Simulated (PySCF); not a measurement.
Computed magnetic data of one metal complex (SC-NEVPT2 in the d shell, PySCF, with spin-orbit coupling):

```csv
T / K,χT / cm³ K mol⁻¹,μeff / μB
2,0.107,0.92
5,0.135,1.04
10,0.157,1.12
20,0.197,1.25
30,0.236,1.37
50,0.314,1.58
75,0.411,1.81
100,0.503,2.00
150,0.662,2.30
200,0.784,2.50
250,0.875,2.65
300,0.945,2.75
```

Powder magnetisation at 2 K: 0.05 μB at 0.5 T, 0.10 μB at 1 T, 0.19 μB at 2 T, 0.27 μB at 3 T, 0.42 μB at 5 T, 0.52 μB at 7 T.

**Question.** Which of these complexes, all computed at model or optimised geometries, gave the data?
A. [Ni(NH3)2]2+ (d8, linear)
B. [V(CN)6]3- (d2, octahedral)
C. [Ni(NCS)6]4- (d8, octahedral)
D. [V(SH)4]- (d2, tetrahedral)

**Answer.** B. [V(CN)6]3- (d2, octahedral) has NEVPT2: 2S+1 = 3, 2.75 μB at 300 K, 1.12 μB at 10 K, 0.52 μB at 7 T. The others: [V(SH)4]- (d2, tetrahedral) has NEVPT2: 2S+1 = 3, 2.81 μB at 300 K, 2.71 μB at 10 K, 1.86 μB at 7 T; [Ni(NH3)2]2+ (d8, linear) has NEVPT2: 2S+1 = 3, 4.64 μB at 300 K, 4.03 μB at 10 K, 2.02 μB at 7 T; [Ni(NCS)6]4- (d8, octahedral) has NEVPT2: 2S+1 = 3, 3.21 μB at 300 K, 3.15 μB at 10 K, 2.20 μB at 7 T.

On [V(CN)6]3-: The ground state is orbitally degenerate in this regular structure, which would distort (Jahn–Teller), so its moment is that of the undistorted model. An active orbital has only 0.74 squared overlap with the free ion's shell, so the metal shell alone is a small active space here.

Time and hardware: 4 timed runs behind this (inputs of 9 to 19 atoms) took 3.4 s to 2.7 min of wall time each, on one thread of various Arm Neoverse and Intel Xeon processors. The hosts were shared, so the times are rough.
